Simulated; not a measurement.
Two isomers of CH7FSi3: A = `F[SiH2]C1[SiH2][SiH2]1`, B = `F[Si]1([SiH3])C[SiH2]1`.

Gas-phase electronic energies from the program, PBE0-D4/def2-TZVP geometries. CBS: MP2 limit from def2 TZ/QZ plus the TZ coupled-cluster correction, frozen cores. DFT in def2-TZVPP. B3LYP here is the variant with VWN-RPA as its local correlation; programs differ in this. Each species was taken in one conformer, which may not be the lowest. Close contacts that the SMILES don't draw, and that count in the energies: H···Si 1.63 Å in `F[SiH2]C1[SiH2][SiH2]1`; H···Si 1.64 Å in `F[Si]1([SiH3])C[SiH2]1`.

Q: Which is lower in electronic energy at CCSD(T)/CBS, and by how much? (Estimate.)

A: Computed: A, by 5.8 kcal/mol.

Q: Give E(B) − E(A) in kcal/mol with CCSD(T)/def2-TZVPP, CCSD/def2-TZVPP, MP2/def2-TZVPP, PBE0-D4, B3LYP, B3LYP-D4, r2SCAN-D4. (An estimate is asked.)

A: the program gave: CCSD(T)/def2-TZVPP 5.6, CCSD/def2-TZVPP 6.0, MP2/def2-TZVPP 7.5, PBE0-D4 2.5, B3LYP 3.5, B3LYP-D4 4.2, r2SCAN-D4 3.1. None reverses the order clearly.

Largest T1 diagnostic: 0.015.

From PBE to PBE0 (25 % exact exchange), in def2-TZVPP and without D4, E(B) − E(A) moves by +1.8 kcal/mol.

Wall times of runs on species here (12 atoms): PBE0-D4/def2-TZVPP single point (2 runs), 3.2 to 3.7 s each; PBE0-D4/def2-TZVP vibrational analysis, 2.8 min. They ran on 4 threads of AMD EPYC 7B13 or Intel Xeon Platinum 8559C. The hosts were shared with other jobs. The program was a development build.
